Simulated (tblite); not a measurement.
Species: C6H13OP.
Structure used (GFN2-xTB), in Å, numbered top down from 1:
```
atom  x, y, z in Å
C1    -2.7310    0.2345    1.3274
C2    -1.5968   -0.0838    0.4002
C3    -1.7648    0.4238   -1.0027
P4    -0.3136   -0.9749    1.0318
C5     0.8249   -1.1652   -0.4500
C6     1.8090   -0.0087   -0.6116
C7     2.7232    0.1004    0.6073
O8     1.9968    0.2731    1.7985
H9    -2.5541   -0.1858    2.3154
H10   -3.6654   -0.1715    0.9363
H11   -2.8600    1.3144    1.4257
H12   -0.9216    1.0345   -1.3242
H13   -2.6676    1.0271   -1.0774
H14   -1.8547   -0.4044   -1.7079
H15    1.3899   -2.0878   -0.2888
H16    0.2312   -1.2897   -1.3570
H17    1.2660    0.9332   -0.7331
H18    2.4229   -0.1623   -1.5023
H19    3.2796   -0.8305    0.7401
H20    3.4414    0.9212    0.4677
H21    1.5359    1.1194    1.7683
```

Calculated harmonic vibrations of the isolated species, GFN2-xTB (tblite), most abundant isotopes, no scaling. Against measured fundamentals such values can be off by several per cent, at times by over 20. One conformer, not necessarily the lowest. The optimisation stopped once no atom felt more than 0.01 eV/Å.

Lowest wavenumbers of the output (negative numbers stand for imaginary wavenumbers):
```
mode    cm-1
  1     -37.0
  2      43.5
  3      92.5
  4     105.9
  5     162.5
  6     199.1
  7     207.1
  8     267.9
  9     328.7
 10     361.5
```

Problem. Is this structure a minimum?

Solution. Not by this Hessian. 1 mode is imaginary beyond 20i (37i cm⁻¹), so at this level the point lies at or near a first-order saddle. The curvature is small, so loose convergence or finite differences may be the whole cause.

Problem. Which atoms move in the imaginary mode?

Solution. 37i: H14 (methyl hydrogen) 30 %, H12 (methyl hydrogen) 27 %, H13 (methyl hydrogen) 17 %. These are shares of the mass-weighted motion.

Problem. What is the remedy?

Solution. Step along that mode in both directions, optimise again with tighter thresholds and repeat the frequencies. The zero-point energy of this point (111.9 kcal/mol) counts the 56 real modes alone, and thermal corrections from it aren't those of a minimum.

Hardware: an Intel Xeon Platinum 8375C at 2.90 GHz with one thread, no GPU, shared host with 128 logical CPUs at a one-minute load of 26. Cost: 1.0 s wall. This covers the Hessian and the dipole derivatives.
